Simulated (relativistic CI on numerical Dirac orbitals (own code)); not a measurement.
**Sensitivity of the levels of Cf2+ to α and to the nuclear radius**

These numbers are calculated, not measured: Dirac-Coulomb-Breit CI, orbitals from a KLI potential per configuration, valence Slater integrals scaled by 0.85, P86 correlation energy added to each configuration, derivatives by finite differences, QED left out (own radial code, finite nucleus).

CI space (outside the closed core [Rn]): 5f¹⁰, 5f⁹7s, 5f⁸7s². The list is cut by size and lacks configurations that can hold low levels.

With x = (α/α₀)² − 1 an excitation energy changes as ω = ω₀ + qx; K = 2q/ω₀ is the relative enhancement. Terms are leading LS components, so labels can repeat. The field-shift factor is F = δν/δ⟨r²⟩ for the transition from the lowest level.

Lowest level 5f¹⁰ ⁵I8.

```
     Level  ω₀ (cm⁻¹)  q (cm⁻¹)       K  F (GHz/fm²)
  5f¹⁰ ⁵I7     8833.2      7418    1.68         4.46
  5f¹⁰ ³G5    10617.5     -1732  -0.326         2.11
  5f¹⁰ ⁵I6    11955.4      4701   0.786         4.49
  5f¹⁰ ³D2    12945.1     -3049  -0.471         2.29
5f⁹7s ⁷H°8    15551.6    -99480   -12.8          250
  5f¹⁰ ⁵I4    16501.9      3310   0.401         5.23
  5f¹⁰ ⁵I5    16610.3      8651    1.04         6.76
  5f¹⁰ ⁵F4    17314.3      3151   0.364         5.26
  5f¹⁰ ³K8    17435.6      4151   0.476         5.56
5f⁹7s ⁵H°7    17907.0    -98040   -10.9          244
  5f¹⁰ ⁵G6    19597.4      4758   0.486         6.21
  5f¹⁰ ⁵S2    20064.2      4766   0.475         6.36
  5f¹⁰ ⁵F3    20967.9      6081    0.58         6.98
  5f¹⁰ ³G4    21231.9     870.9   0.082         5.49
  5f¹⁰ ⁵F1    21708.5      5349   0.493         6.99
  5f¹⁰ ⁵F5    22659.4      6851   0.605          7.5
5f⁹7s ⁷F°6    23168.1    -98130   -8.47          252
5f⁹7s ⁵F°5    23383.6   -100900   -8.63          251
  5f¹⁰ ³L9    23551.4      4259   0.362         7.04
5f⁹7s ⁷H°7    23827.0    -91730    -7.7          252
  5f¹⁰ ³K7    24122.7      7097   0.588         8.11
5f⁹7s ³F°4    24886.5   -100100   -8.04          247
5f⁹7s ⁵F°5    25086.3    -97120   -7.74          248
```

For a near-neutral ion this model can misplace configurations by up to about 10,000 cm⁻¹ (more where the count of f electrons changes) and terms by 10 to 25 % of their spread. Rates follow the energies as ν³ (E1, M1) or ν⁵ (E2), so they and the lifetimes can be off by large factors. The fine structure of a lone outer electron comes out too small, for d and f at times inverted, and misplaced configurations move strength between like terms.
